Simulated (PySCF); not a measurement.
Intended: C2H5AlO4 (SMILES CC(=O)[O][Al]([OH])[OH]), singlet, geometry from GFN2-xTB (such geometries of metal compounds can be far from the true shape), PySCF with WB97X/6-31G.

Here is a job for PySCF.
```python
from pyscf import gto, scf, dft

mol = gto.Mole()
mol.atom = '''
    Al    0.30344257    0.70796858    0.58723467
    O    -1.07162422   -0.58062803    0.25010521
    C    -0.40342170   -0.88979692   -0.76907725
    C    -0.86639653   -1.98915525   -1.66976546
    O     0.66329726   -0.27235605   -1.01693563
    H    -0.47828943   -1.83705887   -2.67255517
    H    -1.95158860   -2.03593258   -1.67048727
    H    -0.47858183   -2.92971960   -1.28140563
    O     1.26932904    0.09676744    1.76059812
    H     1.83277449    0.01249341    2.51157858
    O    -0.19208646    2.23863425    0.28171957
    H    -0.60148369    3.00099809   -0.09202284
'''
mol.basis = '6-31g'
mol.verbose = 4
mol.build()

mf = dft.RKS(mol)
mf.xc = 'wb97x'
mf.omega = 0
mf.kernel()
```

It wrote (shortened):

```
PySCF version 2.14.0

[INPUT] verbose = 4
[INPUT] num. atoms = 12
[INPUT] num. electrons = 62
[INPUT] charge = 0
[INPUT] spin (= nelec alpha-beta = 2S) = 0
[INPUT] symmetry False subgroup None
[INPUT] Mole.unit = angstrom
[INPUT] Symbol           X                Y                Z      unit          X                Y                Z       unit  Magmom
[INPUT]  1 Al     0.303442570000   0.707968580000   0.587234670000 AA    0.573423351834   1.337866720997   1.109712697149 Bohr   0.0
[INPUT]  2 O     -1.071624220000  -0.580628030000   0.250105210000 AA   -2.025076284251  -1.097227956946   0.472630349227 Bohr   0.0
[INPUT]  3 C     -0.403421700000  -0.889796920000  -0.769077250000 AA   -0.762356525706  -1.681472485282  -1.453345371134 Bohr   0.0
[INPUT]  4 C     -0.866396530000  -1.989155250000  -1.669765460000 AA   -1.637252156974  -3.758958641741  -3.155399411658 Bohr   0.0
[INPUT]  5 O      0.663297260000  -0.272356050000  -1.016935630000 AA    1.253450160574  -0.514678342868  -1.921729827012 Bohr   0.0
[INPUT]  6 H     -0.478289430000  -1.837058870000  -2.672555170000 AA   -0.903836030974  -3.471538139003  -5.050397324090 Bohr   0.0
[INPUT]  7 H     -1.951588600000  -2.035932580000  -1.670487270000 AA   -3.687967961823  -3.847354984279  -3.156763434872 Bohr   0.0
[INPUT]  8 H     -0.478581830000  -2.929719600000  -1.281405630000 AA   -0.904388586893  -5.536367665770  -2.421505695176 Bohr   0.0
[INPUT]  9 O      1.269329040000   0.096767440000   1.760598120000 AA    2.398684247557   0.182863959375   3.327048262224 Bohr   0.0
[INPUT] 10 H      1.832774490000   0.012493410000   2.511578580000 AA    3.463441834189   0.023609123262   4.746195656524 Bohr   0.0
[INPUT] 11 O     -0.192086460000   2.238634250000   0.281719570000 AA   -0.362990801637   4.230405625571   0.532372831230 Bohr   0.0
[INPUT] 12 H     -0.601483690000   3.000998090000  -0.092022840000 AA   -1.136639442493   5.671064490443  -0.173897964805 Bohr   0.0

nuclear repulsion = 386.641012054868
number of shells = 47
number of NR pGTOs = 198
number of NR cGTOs = 77
basis = 6-31g
ecp = {}

******** <class 'pyscf.dft.rks.RKS'> ********
method = RKS
initial guess = minao
damping factor = 0
level_shift factor = 0
DIIS = <class 'pyscf.scf.diis.CDIIS'>
diis_start_cycle = 1
diis_space = 8
diis_damp = 0
SCF conv_tol = 1e-09
SCF conv_tol_grad = None
SCF max_cycles = 50
direct_scf = True
direct_scf_tol = 1e-13
XC library pyscf.dft.libxc version 7.1.2
    S. Lehtola, C. Steigemann, M. J. T. Oliveira, and M. A. L. Marques,  SoftwareX 7, 1–5 (2018)
XC functionals = wb97x
    J.-D. Chai and M. Head-Gordon,  J. Chem. Phys. 128, 084106 (2008)
radial grids:
    Treutler-Ahlrichs [JCP 102, 346 (1995); DOI:10.1063/1.469408] (M4) radial grids

becke partition: Becke, JCP 88, 2547 (1988); DOI:10.1063/1.454033
pruning grids: <function nwchem_prune>
grids dens level: 3
symmetrized grids: False
atomic radii adjust function: <function treutler_atomic_radii_adjust>
small_rho_cutoff = 0
Set gradient conv threshold to 3.16228e-05
Initial guess from minao.
tot grids = 152784
init E= -668.54999996078
  HOMO = -0.793934953879661  LUMO = -0.314887132199697  gap/eV = 13.03556
cycle= 1 E= -668.047496534885  delta_E= 0.503  |g|= 1.56  |ddm|=  3.7
  HOMO = -0.552204717477418  LUMO = -0.101336262404451  gap/eV = 12.26876
cycle= 2 E= -668.494861835181  delta_E= -0.447  |g|= 0.665  |ddm|= 1.77
  HOMO = -0.744062613326746  LUMO = -0.064164438765185  gap/eV = 18.50097
cycle= 3 E= -668.584789137061  delta_E= -0.0899  |g|= 0.0811  |ddm|= 0.638
  HOMO = -0.755172778659237  LUMO = -0.061482635788471  gap/eV = 18.87627
cycle= 4 E= -668.587481021283  delta_E= -0.00269  |g|= 0.0261  |ddm|= 0.121
  HOMO = -0.749610630483958  LUMO = -0.0559605914879566  gap/eV = 18.87518
cycle= 5 E= -668.587801889309  delta_E= -0.000321  |g|= 0.00924  |ddm|= 0.0444
  HOMO = -0.750301729337258  LUMO = -0.0544134822014182  gap/eV = 18.93608
cycle= 6 E= -668.587859272678  delta_E= -5.74e-05  |g|= 0.00271  |ddm|= 0.0185
  HOMO = -0.750349319685104  LUMO = -0.054516930147718  gap/eV = 18.93456
cycle= 7 E= -668.587864962053  delta_E= -5.69e-06  |g|= 0.00086  |ddm|= 0.00545
  HOMO = -0.750355707443923  LUMO = -0.0542351647561023  gap/eV = 18.94240
cycle= 8 E= -668.587865589424  delta_E= -6.27e-07  |g|= 0.000188  |ddm|= 0.002
  HOMO = -0.750333389376439  LUMO = -0.05428986098168  gap/eV = 18.94031
cycle= 9 E= -668.587865616468  delta_E= -2.7e-08  |g|= 2.69e-05  |ddm|= 0.00048
  HOMO = -0.750333816796663  LUMO = -0.0542883422801737  gap/eV = 18.94036
cycle= 10 E= -668.587865616823  delta_E= -3.55e-10  |g|= 8.18e-06  |ddm|= 5.15e-05
  HOMO = -0.750334039113302  LUMO = -0.0542890252974524  gap/eV = 18.94035
Extra cycle  E= -668.587865616841  delta_E= -1.82e-11  |g|= 4.23e-06  |ddm|= 1.12e-05
converged SCF energy = -668.587865616841
```

Task: Diagnose this run.

Result: mf.omega = 0 was set on a range-separated functional. The run ends without an error, but with the wrong result: -668.58787 Eh against -622.47083 Eh for the correct input (-46.12 Eh). Mend: drop the line.
```diff
 mf.xc = 'wb97x'
-mf.omega = 0
 mf.kernel()
```
